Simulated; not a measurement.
All-electron atom: At2+ in [Xe] 4f14 5d8 6s2 6p5 (not the ground configuration). Calculated with a radial shooting solver on a logarithmic mesh with Libxc functionals: scalar-relativistic Kohn-Sham, PBE, spin-polarised, spherical densities, finite nucleus; open shells are filled with parallel spins first (spin-orbit coupling, left out, can overturn this in heavy ions); Fermi nuclear charge, rms radius 5.5391 fm.

Unscreened Slater integrals over Kohn-Sham orbitals (cm^-1). They are taken over the spin-up orbitals.

\begin{tabular}{lr}
integral & value \\ \hline
F0(6p,6p) & 89725 \\
F2(6p,6p) & 49199 \\
F0(6p,6s) & 97811 \\
G1(6p,6s) & 61524 \\
F0(6p,5d) & 109340 \\
F2(6p,5d) & 36539 \\
G1(6p,5d) & 12189 \\
G3(6p,5d) & 11156 \\
F0(6s,6s) & 109770 \\
F0(6s,5d) & 129150 \\
G2(6s,5d) & 24428 \\
F0(5d,5d) & 182510 \\
F2(5d,5d) & 96757 \\
F4(5d,5d) & 65456 \\
\end{tabular}

Derived for the open shells (J is the average intra-shell exchange parameter used in DFT+U). 5d: Racah B = F2/49 - 5 F4/441 = 1233 cm^-1, C = 35 F4/441 = 5195 cm^-1, C/B = 4.21, F4/F2 = 0.676, J = (F2 + F4)/14 = 11590 cm^-1. 6p: J = F2/5 = 9840 cm^-1.

Cost: the run behind this needed 0.29 s on one thread (processor not recorded).
